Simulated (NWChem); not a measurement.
```json
[
 {"": "A", "SMILES": "N[SiH2]Br", "formula": "SiNH4Br", "geometry optimised at": "B3LYP/6-31G* (spherical d)"},
 {"": "B", "SMILES": "[Cl][Au]<-[OH2]", "formula": "AuH2OCl", "geometry optimised at": "PBE0/def2-SVP"},
 {"": "C", "SMILES": "[NH2][CdH]", "formula": "CdNH3", "geometry optimised at": "PBE0/def2-SVP"},
 {"": "D", "SMILES": "[OH][SnH]([OH])[Cl]", "formula": "SnH3O2Cl", "geometry optimised at": "PBE-D3(BJ)/def2-SVP"}
]
```

Q: Rank by vertical ionisation energy (ΔSCF), lowest first, as NWChem gives it at M06-2X/def2-SVP; def2 core potentials past Kr. Flexible species stand in one conformer each, which need not be the lowest.

A: C (8.76 eV), B (9.60 eV), A (10.35 eV), D (11.46 eV)
